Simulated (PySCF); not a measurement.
Geometry:
```
atom   x (Å)   y (Å)   z (Å)
 Au1   0.001   0.002   0.022
  C2   0.053   0.035   1.967
  O3   0.082   0.054   3.094
  C4  -0.052  -0.034  -1.961
  N5  -0.085  -0.058  -3.123
```

[PySCF 2.14: coordinates at the PBE0-D3(BJ)/def2-SVP level; GIAO B3LYP/pcSseg-1 (def2-TZVP on Au) shieldings; scalar relativity only through the core potential; a single conformation; no solvent]

References, each an isolated molecule treated in the same way: TMS for 13C (179.24 ppm); H2O for 17O (334.04 ppm); NH3 for 15N (263.54 ppm).

| atoms | nucleus | count | δ (ppm) |
| --- | --- | --- | --- |
| O3 | 17O | 1 | 373.8 |
| C4 | 13C | 1 | 129.2 |
| N5 | 15N | 1 | ? |
| C2 | 13C | 1 | ? |

Task: Complete the table.

Result: 
- C2: 173.8 ppm, carbon bonded to Au, O
- N5: 351.5 ppm, nitrogen bonded to C

Au is described by an effective core potential, so it has no shielding of its own here; spin–orbit effects on the atoms bonded to it, which can be large, are absent, and the values of these neighbours are rough. Shifts are as computed, not scaled to solution data. Of 1211 compounds with measured shifts, 218 miss one by over three times the rms of a fit or turn the order of signals round; such compounds aren't used in these exercises. Unscaled 17O shifts of doubly bonded oxygen tend to come out too high, by tens of ppm or more. Experimental scales use liquid or dissolved standards, which lie at an offset from isolated NH3 (liquid NH3: subtract about 20 ppm) and H2O (liquid H2O: subtract about 36 ppm). Unscaled 15N shifts of sp2 nitrogen come out 20 to 40 ppm too high even then.

The B3LYP/pcSseg-1 Au:def2-TZVP NMR shielding run behind this (5 atoms in its input) took 7 s of wall time on one thread (processor not recorded).
